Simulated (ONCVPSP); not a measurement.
Reading a pseudo-wave (Ac (Z = 89))

Columns: radius, all-electron u(r) and pseudo u(r) of the 6s shell (level -46.37 eV) of actinium in the configuration [Xe] 4f14 5d10 6s2 6p6 6d1 7s1; PBE, scalar-relativistic, ONCV scheme, ONCVPSP 4.0.1.

```json
{"r (bohr)": "0.168", "all-electron": "-0.0207", "pseudo": "0.1454"}
{"r (bohr)": "0.335", "all-electron": "0.1932", "pseudo": "0.2873"}
{"r (bohr)": "0.503", "all-electron": "-0.4517", "pseudo": "0.4233"}
{"r (bohr)": "0.670", "all-electron": "-0.4359", "pseudo": "0.5460"}
{"r (bohr)": "0.838", "all-electron": "0.0087", "pseudo": "0.6507"}
{"r (bohr)": "1.005", "all-electron": "0.4697", "pseudo": "0.7312"}
{"r (bohr)": "1.172", "all-electron": "0.7816", "pseudo": "0.7850"}
{"r (bohr)": "1.340", "all-electron": "0.9305", "pseudo": "0.8115"}
{"r (bohr)": "1.508", "all-electron": "0.9541", "pseudo": "0.8104"}
{"r (bohr)": "1.675", "all-electron": "0.8992", "pseudo": "0.7824"}
{"r (bohr)": "1.842", "all-electron": "0.8031", "pseudo": "0.7294"}
{"r (bohr)": "2.010", "all-electron": "0.6901", "pseudo": "0.6544"}
{"r (bohr)": "2.178", "all-electron": "0.5771", "pseudo": "0.5649"}
{"r (bohr)": "2.345", "all-electron": "0.4735", "pseudo": "0.4711"}
{"r (bohr)": "2.512", "all-electron": "0.3826", "pseudo": "0.3824"}
{"r (bohr)": "2.680", "all-electron": "0.3050", "pseudo": "0.3050"}
{"r (bohr)": "2.848", "all-electron": "0.2408", "pseudo": "0.2408"}
{"r (bohr)": "3.015", "all-electron": "0.1890", "pseudo": "0.1890"}
{"r (bohr)": "3.182", "all-electron": "0.1474", "pseudo": "0.1474"}
{"r (bohr)": "3.350", "all-electron": "0.1142", "pseudo": "0.1142"}
{"r (bohr)": "3.518", "all-electron": "0.0881", "pseudo": "0.0881"}
{"r (bohr)": "3.685", "all-electron": "0.0679", "pseudo": "0.0678"}
{"r (bohr)": "3.852", "all-electron": "0.0521", "pseudo": "0.0521"}
{"r (bohr)": "4.020", "all-electron": "0.0398", "pseudo": "0.0398"}
{"r (bohr)": "4.188", "all-electron": "0.0303", "pseudo": "0.0303"}
{"r (bohr)": "4.355", "all-electron": "0.0231", "pseudo": "0.0231"}
```

(1) How many radial nodes do the two functions have?

(2) At about which radius was the pseudo-wave matched?

(3) Is the pseudo-wave norm-conserving?

## Answers

(1) The all-electron 6s function has n − l − 1 = 5 (the table is too coarse to show those close to the nucleus); the pseudo-wave has 0, since the states of the same l below it are removed with the core.

(2) 2.65 bohr, where the columns begin to agree (steps of 0.17 bohr).

(3) Yes: the ONCV scheme keeps the norm inside the radius equal to the all-electron one, which fixes the energy derivative of the logarithmic derivative at the level.

Run time: the ONCVPSP run behind this took 7.6 s (wall time) on one thread (processor not recorded).
